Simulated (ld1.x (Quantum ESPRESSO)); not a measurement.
## Pseudopotential generation for Pu: TM, LDA (PZ), scalar-relativistic.

ld1.x (Quantum ESPRESSO) 7.5 input, shortened:

```
&input
   title='Pu', zed=94., rel=1, dft='PZ', iswitch=3,
   config='[Rn] 5f6 6d0 7s2 7p0'
 /
 &inputp
   pseudotype=2, tm=.true., lloc=0,
   nlcc=.false.
 /
4
7P  2  1   0.00   0.00  3.95  3.95  0.0
6D  3  2   0.00   0.00  2.80  2.80  0.0
5F  4  3   6.00   0.00  1.70  1.70  0.0
7S  1  0   2.00   0.00  1.30  1.30  0.0
 &test
   configts(1)='5f6 6d0 7s2 7p0'
 /
```

All-electron outer shells of the reference configuration (LDA (PZ), scalar-relativistic, ld1.x):

```
shell  level (eV)  outermost node (bohr)  outermost maximum (bohr)
   6s      -49.25                   0.75                      1.29
   6p      -22.54                   0.85                      1.56
   7s       -4.04                   1.69                      3.43
   5f       -2.13                   0.42                      0.99
   6d       -1.49                   1.03                      2.48
   7p       -1.03                   2.18                      5.11
```

Problem. Does this generation succeed?

Solution. No. ld1.x (Quantum ESPRESSO) 7.5 stopped with "run_pseudo: Errors in PS-KS equation": the pseudo-atom solver did not find the valence states with the expected number of nodes, which is the usual sign of a ghost state. The 7s radius of 1.30 bohr lies inside the outermost node of the all-electron wave at 1.69 bohr. Before that it printed "Warning: n=1, l=0 expected 0 nodes, found 1".

Run time: the run behind this lasted 0.95 s of wall time on one thread (processor not recorded).
